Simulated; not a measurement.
A set of 12 reactions (group exchange), with CCSD(T)/CBS values in kJ/mol:

```json
{"reaction": "`BCO[SiH2][AlH2]` + `[SiH3][SiH2][GeH3]` → `[BH2][GeH2][SiH2][SiH3]` + `CO[SiH2][AlH2]`", "ΔE": "-3.7"}
{"reaction": "`BNCO` + `CC(C)CCO` → `OBNCO` + `CCC(C)C`", "ΔE": "-190.9"}
{"reaction": "`FBC(F)Cl` + `FC[C@@H]1O[C@H]1F` → `BC(F)Cl` + `FC(F)[C@H]1O[C@H]1F`", "ΔE": "181.0"}
{"reaction": "`SCBCl` + `BC[SiH3]` → `BC([SiH3])BCl` + CH₃SH", "ΔE": "-33.1"}
{"reaction": "`F[SiH2][SnH3]` + `CF` → `FC[SiH2][SnH3]` + H–F", "ΔE": "135.8"}
{"reaction": "`B[SiH](C)C` + `CCCl` → `BCCCl` + `C[SiH2]C`", "ΔE": "-28.1"}
{"reaction": "`C/C([SiH3])=N\\[SiH3]` + `C=C(F)SC` → `C=C(F)S[SiH3]` + `C/N=C(\\C)[SiH3]`", "ΔE": "-2.6"}
{"reaction": "`I[SiH2]C1=NC1` + H–F → `[SiH3]C1=NC1` + `FI`", "ΔE": "247.5"}
{"reaction": "`F[C](F)(F)[Sn]([Cl])([Cl])[Cl]` + `C=CF` → `F/C=C/C(F)(F)F` + `[Cl][SnH]([Cl])[Cl]`", "ΔE": "-32.9"}
{"reaction": "`[CH3][AlH][CH]=N` + `C[N](C)[Hf]([F])([F])[F]` → `CC[N](C)[Hf]([F])([F])[F]` + `N=[CH][AlH2]`", "ΔE": "41.1"}
{"reaction": "`Cl[SiH2][SbH2]` + `CC1CO1` → `C[C@H]1O[C@@H]1[SbH2]` + `[SiH3]Cl`", "ΔE": "61.0"}
{"reaction": "`[NH2][Nb](=[O])([OH])[OH]` + `ClC(Cl)I` → `[NH2][Nb](=[O])([OH])[Cl]` + `OC(Cl)I`", "ΔE": "-64.7"}
```

Gas-phase electronic energies from the program, PBE0-D4/def2-TZVP geometries. CCSD(T)/CBS is the MP2 limit (def2-TZVPP, def2-QZVPP) plus CCSD(T) − MP2 in def2-TZVPP, frozen cores. This one scheme is used for every species. Double bonds are as drawn, so ΔE can hold a change between cis and trans. Functionals use def2-TZVPP. B3LYP here is the variant with VWN-RPA as its local correlation; programs differ in this. def2 core potentials past Kr. For Ge, Hf, I, Nb, Sb, Sn outer-core shells are correlated without core-valence functions, which leaves a few kJ/mol of doubt a bond. Scalar relativity is left out up to krypton. One conformer a species, not always the lowest. Close contacts that the SMILES don't draw, and that count in the energies: Cl···B 2.15 Å in `BC(F)Cl`.

Task: Give the mean, mean absolute and largest difference (level minus CCSD(T)/CBS, kJ/mol) for: PBE-D4, PBE0-D4, ωB97X-V, ωB97M-V, B2PLYP, r2SCAN, PBE0, B3LYP, HF/def2-TZVPP, MP2/def2-TZVPP, SCS-MP2/def2-TZVPP, CCSD(T)/def2-TZVPP, MP2/def2-QZVPP, CCSD/CBS(def2). (An estimate is asked.)

Result: Computed: 
| level | mean | mean absolute | largest |
| --- | --- | --- | --- |
| PBE-D4 | -1.9 | 8.1 | -19.3 |
| PBE0-D4 | -1.0 | 4.7 | -11.6 |
| ωB97X-V | -1.2 | 4.8 | -18.8 |
| ωB97M-V | -1.2 | 4.4 | -14.2 |
| B2PLYP | 0.2 | 4.6 | -14.2 |
| r2SCAN | -1.2 | 5.7 | -14.3 |
| PBE0 | -0.9 | 5.1 | -11.6 |
| B3LYP | 0.5 | 7.3 | -32.0 |
| HF/def2-TZVPP | 2.7 | 11.5 | 31.3 |
| MP2/def2-TZVPP | 0.1 | 4.7 | 25.7 |
| SCS-MP2/def2-TZVPP | -0.2 | 3.7 | 8.3 |
| CCSD(T)/def2-TZVPP | -1.3 | 1.9 | -5.7 |
| MP2/def2-QZVPP | 0.8 | 4.2 | 23.0 |
| CCSD/CBS(def2) | 1.0 | 1.9 | 4.9 |

The largest T1 diagnostic in the set is 0.022, for `[NH2][Nb](=[O])([OH])[OH]` (customary mark 0.02).

CCSD(T)/CBS is a level of theory with its own doubt, and the functionals carry their triple-zeta basis error, so these figures describe this set and don't rank the functionals.

Wall times of runs on species here (2 to 18 atoms): PBE-D4/def2-TZVPP single point (47 runs), 0.2 to 20 s each on 2 to 4 threads, plus one NVIDIA H100 GPU for 5 of the runs; wB97X-V/def2-TZVPP single point (47 runs), 0.4 to 19 s each on 2 to 4 threads, plus one NVIDIA H100 GPU for 5 of the runs; wB97M-V/def2-TZVPP single point (47 runs), 0.55 to 29 s each on 2 to 4 threads, plus one NVIDIA H100 GPU for 5 of the runs; CCSD(T)/def2-QZVPP single point (6 runs), 0.75 to 39 s each on 2 to 4 threads, plus one NVIDIA H100 GPU for one of the runs; PBE0-D4/def2-TZVP relaxation (47 runs), 0.76 s to 3.2 min each on 2 to 4 threads, plus one NVIDIA H100 GPU for 7 of the runs; PBE0-D4/def2-TZVP vibrational analysis (32 runs), 1.2 s to 3.5 min each on 2 to 4 threads, plus one NVIDIA H100 GPU for 4 of the runs. They ran on various AMD EPYC, Arm Neoverse and Intel Xeon processors (where recorded). Some hosts and some GPUs were shared, so the times are rough. The program was a development build.
